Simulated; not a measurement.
Program: an electronic-structure code. Geometries: PBE0-D4/def2-TZVP. ΔE: electronic, gas phase. CCSD(T)/CBS adds triple-zeta CCSD(T) − MP2 to the extrapolated MP2 energy (def2 sets, frozen cores). This one scheme is used for every species. One conformer a species, not always the lowest.

Consider the redistribution: `C=C[SiH](Cl)N[SiH2]Cl` + `BO` → `C=C[SiH](O)Cl` + `BN[SiH2]Cl`.

`C=C[SiH](Cl)N[SiH2]Cl`:

Cartesian coordinates in Å:
```
C -2.115 0.363 0.985
C -1.353 0.608 -0.078
Si -0.482 -0.759 -0.958
Cl -0.915 -0.727 -2.973
N 1.218 -0.569 -0.770
Si 2.049 0.407 0.366
Cl 2.025 -0.385 2.272
H -2.253 -0.645 1.367
H -2.633 1.152 1.521
H -1.249 1.633 -0.428
H -0.963 -2.069 -0.461
H 1.795 -1.233 -1.270
H 3.468 0.492 -0.041
H 1.407 1.732 0.467
```

`BO`:

```xyz
5

B     0.026    0.358   -0.220
O    -0.582   -0.716    0.322
H    -0.663    1.107   -0.849
H     1.204    0.536   -0.068
H     0.014   -1.285    0.815
```

`C=C[SiH](O)Cl`:

```xyz
10

C    -0.457   -0.789    1.396
C    -0.312    0.408    0.834
Si    0.528    0.634   -0.797
O     0.780   -0.792   -1.558
Cl   -0.672    1.865   -1.936
H    -0.949   -0.922    2.356
H    -0.085   -1.691    0.919
H    -0.698    1.283    1.353
H     1.852    1.280   -0.696
H     0.013   -1.275   -1.870
```

`BN[SiH2]Cl`:

```xyz
9

B    -1.144   -1.084    0.128
N     0.064   -0.465    0.480
Si    0.813    0.842   -0.371
Cl    0.627    2.604    0.671
H    -1.724   -0.702   -0.847
H    -1.567   -1.980    0.799
H     0.529   -0.798    1.314
H     2.266    0.593   -0.501
H     0.135    0.990   -1.672
```

| level | ΔE (kJ/mol) |
| --- | --- |
| SCS-MP2/def2-QZVPP | -24.4 |
| HF/CBS(def2) | -32.2 |

What does CCSD(T)/CBS give? (Best estimate.)

The program gave: -24.3 kJ/mol. The listed levels differ from it by -0.1, -7.9 kJ/mol.

Largest T1 diagnostic among the species: 0.014.

The D4 term adds +10.3 kJ/mol with B3LYP and +6.5 kJ/mol with PBE0; it sums over pairs of atoms, weighted by their polarisabilities, and B3LYP, whose exchange is more repulsive, gets the larger term. In def2-TZVPP, CCSD(T) changes the Hartree–Fock value by +8.1 kJ/mol (the triples alone add +1.5 kJ/mol) and MP2 changes it by +9.5 kJ/mol.

B3LYP here is the variant with VWN-RPA as its local correlation; programs differ in this.

CCSD(T)/CBS has its own doubt, a few kJ/mol and more with outer-core shells, so smaller differences from it don't rank the levels.

Wall times of runs on species here (5 to 14 atoms): PBE0-D4/def2-TZVPP single point (4 runs), 0.65 to 4.5 s each on 2 to 4 threads, plus one NVIDIA H100 GPU for one of the runs; PBE0-D4/def2-TZVP relaxation (4 runs), 3.9 to 39 s each on 2 to 4 threads, plus one NVIDIA H100 GPU for one of the runs; CCSD(T)/def2-TZVPP single point (4 runs), 2.5 to 96 s each on 2 to 4 threads, plus one NVIDIA H100 GPU for one of the runs; PBE0-D4/def2-TZVP vibrational analysis (3 runs), 13 s to 1.9 min each on 2 to 4 threads. The processor was AMD EPYC 7R13 (where recorded). Some hosts and some GPUs were shared with other jobs. The program was a development build.
